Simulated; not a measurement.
fac-Cr(formylacetonate)3 (C12H15CrO6), relaxed as a doublet with UKS PBE-D4/def2-SVP, starting from the PBE-D4/def2-SVP geometry of the neutral quartet. Force threshold 0.03 eV/Å.

The charge 0 doublet is spin-contaminated (final ⟨S²⟩ up to 1.71, 0.75 for a pure state). The name describes the quartet; other states may take another shape. At PBE-D4/def2-SVP a quartet of charge 0 lies 0.82 eV below the doublet, each at its own geometry.

Start:

Cartesian coordinates in Å:
```
Cr 0.343 0.170 0.516
O 1.800 1.486 0.542
C 2.764 1.528 -0.292
C 2.980 0.688 -1.397
C 2.111 -0.373 -1.749
C 2.402 -1.223 -2.963
O 1.053 -0.689 -1.101
H 3.512 2.336 -0.111
H 3.868 0.874 -2.016
H 2.496 -2.284 -2.654
H 3.322 -0.911 -3.491
H 1.541 -1.171 -3.661
O -0.377 0.965 2.162
C -1.195 1.941 2.206
C -1.771 2.629 1.125
C -1.498 2.317 -0.229
C -2.164 3.098 -1.338
O -0.702 1.391 -0.613
H -1.477 2.277 3.232
H -2.465 3.450 1.351
H -1.386 3.586 -1.961
H -2.863 3.865 -0.958
H -2.709 2.396 -2.002
O 1.445 -1.037 1.605
C 1.070 -2.173 2.046
C -0.165 -2.809 1.838
C -1.214 -2.241 1.076
C -2.511 -2.993 0.889
O -1.159 -1.096 0.507
H 1.823 -2.711 2.669
H -0.315 -3.797 2.294
H -3.349 -2.384 1.287
H -2.507 -3.980 1.386
H -2.703 -3.127 -0.195
```

```csv
step,energy (eV),largest force component (eV/Å),SCF passes
1,-53340.8316,0.390,114
2,-53340.8423,0.258,44
3,-53340.8483,0.099,43
4,-53340.8496,0.029,43
```

Force components are those of the run's own axes.

End:

```xyz
34

Cr    0.350    0.165    0.515
O     1.790    1.484    0.540
C     2.757    1.532   -0.290
C     2.971    0.692   -1.397
C     2.101   -0.366   -1.743
C     2.382   -1.228   -2.950
O     1.042   -0.672   -1.085
H     3.502    2.341   -0.105
H     3.857    0.878   -2.018
H     2.468   -2.288   -2.632
H     3.303   -0.929   -3.481
H     1.521   -1.176   -3.648
O    -0.380    0.955    2.141
C    -1.200    1.931    2.205
C    -1.775    2.626    1.129
C    -1.494    2.314   -0.221
C    -2.145    3.089   -1.341
O    -0.689    1.388   -0.588
H    -1.484    2.246    3.236
H    -2.473    3.442    1.356
H    -1.359    3.568   -1.961
H    -2.843    3.863   -0.974
H    -2.689    2.387   -2.006
O     1.433   -1.015    1.600
C     1.073   -2.161    2.040
C    -0.155   -2.806    1.830
C    -1.207   -2.238    1.070
C    -2.505   -2.984    0.881
O    -1.146   -1.088    0.510
H     1.837   -2.693    2.653
H    -0.298   -3.796    2.281
H    -3.341   -2.372    1.278
H    -2.507   -3.971    1.378
H    -2.698   -3.117   -0.203
```

By distances, no bond broke or formed. The bond that changes most is Cr1–O7, from 1.96 to 1.93 Å (atoms count from 1).

No frequencies were taken in this run, so the end may be a saddle point.

Hardware: 2 threads of AMD EPYC 7R13 on a shared host and a share (18 GiB) of an NVIDIA H100 80GB HBM3. Wall time 32 s.
